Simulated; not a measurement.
The numbers below are computed, except where a source is named.
Fractional charge and spin in the 6p shell of astatine: the spin-up occupation runs from 2 to 3 and the spin-down occupation from 2 to 3; the fullest corner is At-, [Hg] 6p(up 3, down 3). Level of theory: scalar-relativistic Kohn-Sham, r2SCAN, spin-polarised, spherical densities, finite nucleus; meta-GGA in the generalised Kohn-Sham scheme; Fermi nuclear charge, rms radius of each element as measured or else 0.836 A^(1/3) + 0.57 fm (a radial shooting solver on a logarithmic mesh with Libxc functionals). Energy (eV) above the fullest corner. The planes named below are the two flat planes that join the four corners, with an edge along up + down = one added electron.

down \ up,2,2.5,3
2,14.218,7.818,3.276
2.5,7.818,3.470,0.852
3,3.276,0.852,0.000

Corners above the fullest one (they belong to At and the next ion): (up 3, down 2) 3.276 eV, (up 2, down 3) 3.276 eV, (up 2, down 2) 14.218 eV. With half an added electron in each spin the energy lies 0.193 eV from the planes, and with half an added electron in spin up alone -0.930 eV. The planes are only a guide here: the flat-plane condition holds for ground states with one frontier orbital, while this shell is degenerate and averaged over m.

Time and hardware: 6 timed runs behind this needed 0.25 to 3.6 s of wall time each (median 0.27 s), on one thread (processor not recorded).
